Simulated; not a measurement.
The numbers below are computed, except where a source is named.
Ionisation of neutral radium, [Rn] 7s2, to Ra+, [Rn] 7s1, under several functionals. Dirac Kohn-Sham, spin-unpolarised, spherical densities, finite nucleus; a radial shooting solver on a logarithmic mesh with Libxc functionals.

\begin{tabular}{lrrrrrr}
functional & E(Ra) (hartree) & Exc (hartree) & IE (eV) & -e(HOMO) (eV) & <r> HOMO (bohr) & IE error (eV) \\ \hline
PBE & -25038.7220 & -441.5237 & 5.439 & 3.279 & 4.747 & +0.160 \\
XLYP & -25041.1772 & -443.9951 & 5.371 & 3.145 & 4.753 & +0.093 \\
Wu-Cohen GGA & -25037.2154 & -440.0087 & 5.444 & 3.304 & 4.705 & +0.166 \\
exchange-only PBE & -25033.3330 & -436.0802 & 4.886 & 2.704 & 4.906 & -0.392 \\
\end{tabular}

NIST Atomic Spectra Database: 5.278 eV (measured). Closest: XLYP. The Delta-SCF values span 0.56 eV, the total energies 7.84 hartree. The highest occupied level is 7s1/2. Spin polarisation and multiplet splitting are left out, so open shells lie too high by an amount that depends on their filling.

Beside tabulated values, note that spin-unpolarised runs miss the spin-polarisation part of the exchange energy of open shells.

Cost: 8 timed runs behind this took 0.22 to 0.24 s of wall time each (median 0.23 s), on one thread (processor not recorded).
